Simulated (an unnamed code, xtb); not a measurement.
## Two structures of C2H6FGa

Structure I: `[CH3][GaH][CH2]F`, a singlet. Structure II: a singlet given by its coordinates. Both are isolated molecules in the gas phase, relaxed with PBE0-D3(BJ)/pcseg-1; the shapes shown needn't be the lowest conformers.

I (Å):

```yaml
atoms:
  - { symbol: C, position_ang: [0.7777, -0.5272, 1.8965] }
  - { symbol: C, position_ang: [-0.7742, -1.4700, -1.0152] }
  - { symbol: F, position_ang: [-0.6941, -0.0930, -1.2479] }
  - { symbol: Ga, position_ang: [0.0214, -1.9343, 0.7529] }
  - { symbol: H, position_ang: [0.6909, 0.4611, 1.4327] }
  - { symbol: H, position_ang: [0.2661, -0.5079, 2.8681] }
  - { symbol: H, position_ang: [1.8376, -0.7296, 2.1014] }
  - { symbol: H, position_ang: [0.0139, -3.4502, 1.1776] }
  - { symbol: H, position_ang: [-0.2605, -1.9813, -1.8436] }
  - { symbol: H, position_ang: [-1.8341, -1.7603, -1.0776] }
```

II (Å):

| atom | x (Å) | y (Å) | z (Å) |
| --- | --- | --- | --- |
| C | 0.3650 | 0.9506 | 0.1553 |
| C | 1.2954 | -0.1983 | -0.0885 |
| F | 1.1113 | -0.6128 | -1.4706 |
| Ga | -0.4775 | 1.0707 | -1.6773 |
| H | -0.3755 | 0.7325 | 0.9324 |
| H | 1.0807 | -1.1002 | 0.4922 |
| H | 0.8963 | 1.8706 | 0.4223 |
| H | 2.3599 | 0.0448 | -0.0217 |
| H | -1.8136 | 0.2976 | -1.9443 |
| H | 0.1451 | 2.0495 | -2.7301 |

Close contacts (Å): C1–C2 1.50, C1–Ga4 2.02, C2–F3 1.45, F3–Ga4 2.32, C1–H5 1.10, C1–H7 1.10, C2–H6 1.09, C2–H8 1.09, Ga4–H9 1.57, Ga4–H10 1.57.

Problem. Which of the two would you expect CCSD(T)/def2-SVP + ΔMP2/def2-TZVPP electronic energies to favour?

Solution. Too close to call at this level: CCSD(T)/def2-SVP + ΔMP2/def2-TZVPP gives E(II) − E(I) = −5.39 kJ/mol.

Level by level:

| level | geometry | E(II) − E(I) (kJ/mol) | departure from the last row (kJ/mol) | job, with rough time for the two |
| --- | --- | --- | --- | --- |
| PBE0-D3(BJ)/pcseg-1 | PBE0-D3(BJ)/pcseg-1 | −10.51 | −5.12 | optimisation, 5.1 min |
| HF/def2-SVP | PBE0-D3(BJ)/pcseg-1 | −15.31 | −9.92 | part of the CCSD(T) run |
| MP2/def2-SVP | PBE0-D3(BJ)/pcseg-1 | −18.82 | −13.43 | part of the CCSD(T) run |
| CCSD(T)/def2-SVP | PBE0-D3(BJ)/pcseg-1 | −20.35 | −14.96 | single point |
| CCSD(T)/def2-SVP + ΔMP2/def2-TZVPP | PBE0-D3(BJ)/pcseg-1 | −5.39 |  | single point, 48 s |

The largest departure from CCSD(T)/def2-SVP + ΔMP2/def2-TZVPP is that of CCSD(T)/def2-SVP, 14.96 kJ/mol. Levels run at GFN2-xTB geometries aren't shown. The last row adds to CCSD(T) the change of the MP2 difference between the two basis sets, here +14.96 kJ/mol, a large step that makes the value less sure.

With harmonic frequencies from PBE0-D3(BJ)/pcseg-1 (ideal gas, rigid rotor, one conformer each, 400 K, 1 atm): on the last row, ΔE + ΔZPE = −5.41 kJ/mol. A mode under 50 cm⁻¹ makes harmonic enthalpies and free energies unreliable, so none is given.

The correlated steps freeze 12 core orbitals; the filled d shell of Ga is correlated, in a basis made for valence electrons. Codes used: unnamed code; the last row on 2 threads of Intel(R) Xeon(R) Processor @ 2.50GHz (Skylake/Cascade Lake) on a shared host.

Run times: on 2 threads of Intel Xeon at 2.5 GHz (Skylake/Cascade Lake). The machines were shared, so the times are rough. The unnamed code was a development build.
